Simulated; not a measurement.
Cost and result up the ladder for Mo(OMe)5 (C5H15MoO5) (26 atoms). The state is a doublet with charge 0. Geometry: r2SCAN-D4/def2-SVP.

```xyz
26

Mo    0.202    0.060   -0.129
O    -0.818   -1.155    0.990
C    -1.631   -2.248    0.667
H    -2.030   -2.157   -0.360
H    -2.474   -2.321    1.379
H    -1.058   -3.193    0.730
O     0.987    1.391   -1.276
C     1.590    2.606   -0.935
H     1.054    3.089   -0.096
H     1.592    3.289   -1.803
H     2.641    2.446   -0.624
O    -0.888   -0.502   -1.564
C    -0.986   -0.017   -2.888
H    -0.258    0.789   -3.075
H    -2.008    0.364   -3.060
H    -0.804   -0.849   -3.589
O     1.791   -0.851    0.197
C     2.161   -1.869    1.095
H     2.963   -1.503    1.758
H     2.542   -2.736    0.530
H     1.296   -2.178    1.708
O    -0.374    1.476    0.978
C    -1.208    1.502    2.114
H    -2.110    2.098    1.893
H    -0.668    1.985    2.947
H    -1.506    0.483    2.413
```

The program on 4 threads of Arm Neoverse V1 on a shared host. Times are rough, and most runs start from the orbitals of an earlier one. r2SCAN0-D4/def2-TZVP serves as the yardstick here, not as an exact answer. Differences are given only for rows in sets of like size (and for xTB, whose basis is part of the method), since another set adds its own error. Binding counts from free atoms at the same level (Mo septet, O triplet, C triplet, H doublet; other spins of the atoms weren't run), without zero-point energy or a counterpoise term.

In the def2 sets Mo takes a core potential, while STO-3G treats all electrons; there is no spin–orbit coupling. B3LYP takes the VWN-RPA correlation. Correlated methods freeze 10 core orbitals; core or outer-core shells of Mo are correlated, in sets that lack core-valence functions. The rows differ in basis, and correlated rows in double-zeta sets carry the largest basis error. No other spin state of charge 0 was run.

Correlated methods converge slowly with the basis, most of all in double-zeta sets.

```tsv
level	functions	wall time	binding energy per atom (eV)	difference from r2SCAN0-D4/def2-TZVP (eV)
HF/STO-3G	92	3.6 s	3.34	–
PBE-D4/def2-SVP	246	11 s	4.22	–
PBE0-D4/def2-SVP	246	17 s	4.07	–
PBE-D4/def2-TZVP	440	21 s	4.16	0.23
MP2/def2-SVP	246	22 s	3.89	–
B3LYP-D4/def2-TZVP	440	38 s	4.05	0.12
PBE0-D4/def2-TZVP	440	42 s	4.02	0.09
r2SCAN-D4/def2-TZVP (with forces)	440	46 s	4.05	0.12
r2SCAN0-D4/def2-TZVP	440	62 s	3.93	0.00
```
